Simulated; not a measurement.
Reactions of CH₅FGeS, SMILES `[CH3][GeH]([F])[SH]`.

Gas-phase electronic energies from the program, PBE0-D4/def2-TZVP geometries. CBS: MP2 limit from def2 TZ/QZ plus the TZ coupled-cluster correction, frozen cores. This one scheme is used for every species. DFT in def2-TZVPP. Elements past krypton have def2 core potentials. For Br, Ge, Sb outer-core shells are correlated without core-valence functions, which leaves a few kJ/mol of doubt a bond. Scalar relativity is left out up to krypton. Each species was taken in one conformer, which may not be the lowest.

```csv
reaction,CCSD/CBS(def2) (eV),PBE-D4 (eV),MP2/CBS(def2) (eV),B2PLYP (eV),CCSD(T)/CBS(def2) (eV)
`[CH3][GeH]([F])[SH]` + NH₃ → `[CH3][GeH]([NH2])[SH]` + H–F,0.63,0.69,0.58,0.73,0.62
`[CH3][GeH]([F])[SH]` + CH₃OH → `C[O][GeH]([CH3])[SH]` + H–F,0.30,0.33,0.22,0.37,0.27
`[CH3][GeH]([F])[SH]` + `[CH3][SbH][CH2]N` → `N[CH2][GeH]([F])[SH]` + `[CH3][SbH][CH3]`,0.08,0.14,0.11,0.11,0.10
`[CH3][GeH]([F])[SH]` + HCl → `[F][GeH]([SH])[Cl]` + CH₄,-0.79,-0.85,-0.82,-0.87,-0.79
`[CH3][GeH]([F])[SH]` → `[CH3][Ge][F]` + H₂S,1.64,1.60,1.82,1.58,1.67
`[CH3][GeH]([F])[SH]` + H₂ → `[CH3][GeH2][SH]` + H–F,0.49,0.57,0.55,0.59,0.52
`[CH3][GeH]([F])[SH]` + H–F → `[CH3][GeH]([F])[F]` + H₂S,-0.21,-0.16,-0.13,-0.30,-0.18
`[CH3][GeH]([F])[SH]` + `N=C=O` → `[CH3][GeH]([F])[N]=C=O` + H₂S,-0.07,0.10,-0.04,-0.05,-0.05
`[CH3][GeH]([F])[SH]` + `FC(F)CBr` → `[CH3][GeH2][SH]` + `FC(F)(F)CBr`,1.04,0.96,1.11,1.06,1.04
```

Largest T1 diagnostic: 0.018, for `N=C=O`.

Wall-clock times of runs on species here (2 to 13 atoms): PBE-D4/def2-TZVPP single point (21 runs), 0.1 to 4.2 s each on 2 to 4 threads, plus one NVIDIA H100 GPU for one of the runs; PBE0-D4/def2-TZVP vibrational analysis (16 runs), 0.15 s to 3.3 min each on 2 to 4 threads. They ran on various AMD EPYC, Arm Neoverse and Intel Xeon processors (where recorded). Some hosts and some GPUs were shared, so the times are rough. The program was a development build.
